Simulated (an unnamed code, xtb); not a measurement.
PBE against CCSD(T) for ZnCl2, multiplicity 1. Each level is taken at its own relaxed geometries (xtb for GFN1-xTB; the unnamed code for the rest; where no basis is named, def2-TZVP; correlated levels with the program's default frozen cores; DFT functionals carry a dispersion term only where D3 is named; B3LYP without a tag has the VWN-RPA local term).

The structure compared is the lowest at CCSD(T) among those that both levels reach and that pass the checks made (modes over 15 cm⁻¹, clear bonding, no singlet with degenerate open orbitals and, where defined, T1 under 0.022 for singlets or 0.03 for open shells and <S²> within 0.1 of the pure value). Its geometry at CCSD(T):

```xyz
3

Zn     0.0000     0.0000     0.0000
Cl     0.0000     0.0000     2.0968
Cl     0.0000     0.0000    -2.0968
```
Charge 0, spin multiplicity 1.

| quantity | GFN1-xTB | B3LYP/6-31G* | PBE | MP2 | CCSD(T) |
|---|---|---|---|---|---|
| mean Cl–Zn bond (Å) | 2.068 | 2.082 | (withheld) | 2.079 | 2.097 |
| highest mode (cm⁻¹) | 450 | 499 | (withheld) | 510 | 498 |
| harmonic zero-point energy (kcal/mol) | 1.26 | 1.47 | (withheld) | 1.54 | 1.50 |

Estimate the withheld PBE values from the levels shown.


- mean Cl–Zn bond (Å), PBE: 2.091
- highest mode (cm⁻¹), PBE: 495
- harmonic zero-point energy (kcal/mol), PBE: 1.50

PBE − CCSD(T): mean Cl–Zn bond (Å) -0.006; highest mode (cm⁻¹) -3; harmonic zero-point energy (kcal/mol) 0.00.

The ab initio and DFT runs are restricted. CCSD(T) started from a stationary point reached with frozen-core MP2/def2-TZVP. Only some starts were tried; other isomers or loose complexes may lie lower. Modes are matched by rank, not by symmetry. 

CCSD(T) is a level with limits of its own, so these are differences from it and not errors. Atoms up to krypton are treated without relativity. Differences are taken before rounding.
Like structures have the same bonds, angles within 12° and torsions within 30°; open shells and d-metal species must also agree within 0.045 Å and 12 % in the top mode, and such a diatomic may not be both longer by over 0.015 Å and stiffer by over 3 % at one level, to screen out the grossest mismatches of electronic state.
MP2, CCSD(T): Frozen core orbitals: 15, fewer than the noble-gas cores hold.
Bonds are judged by distance (1.2 times the sum of covalent radii, 1.32 for bridging hydrogen, 1.5 where pieces are held stiffly; atoms across a flat four-ring of two O, N, S or halogen bridges, and doubly bridged s-block atoms, are not joined).
